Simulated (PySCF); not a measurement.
Molecule: SMILES FB[AsH2], AsBFH₃.

Bonds (- single, = double, # triple, : aromatic): F1-B2, B2-As3. B2 carries H4; As3 carries H5, H6.

Frames of a GFN2-xTB Langevin trajectory at 400 K; GIAO PBE0/pcSseg-1 shieldings in PySCF 2.14, gas phase, non-relativistic; equivalent atoms averaged within each frame.

δ = σ(ref) − σ, references computed at the same level: $^{19}$F (σref 170.95) vs CFCl3; $^{11}$B (σref 100.07) against BF3·OEt2; $^{75}$As (σref 1988.70) against AsH3; $^{1}$H (σref 31.72) against TMS. The references are static minima.

**Question.** How do the shifts (ppm) fluctuate along the trajectory?

**Answer.** 
```csv
time (fs),F1,B2,As3,H4,H5/H6
optimised geometry,46.0,73.0,124,6.94,2.55
250,69.5,71.6,152,6.90,2.41
425,38.7,75.0,105,6.97,2.50
625,55.1,72.3,185,7.18,3.18
800,64.0,75.2,105,7.05,2.15
1000,75.5,70.3,215,6.79,2.85
mean of frames,60.6,72.9,152,6.98,2.62
standard deviation,14.3,2.1,48,0.15,0.40
```

5 frames give an uncertainty of the mean of about the standard deviation over 2.2 at best, since frames this close in time may not be independent; classical motion lacks zero-point vibration, and the reference would need the same averaging.

Cost: 6 timed runs behind this (PBE0/pcSseg-1 NMR shielding; inputs of 6 atoms) took 9.2 to 18 s of wall time each (median 13 s), on one thread of Intel Xeon at 2.5 GHz. The hosts were shared with other jobs, which can slow a run.
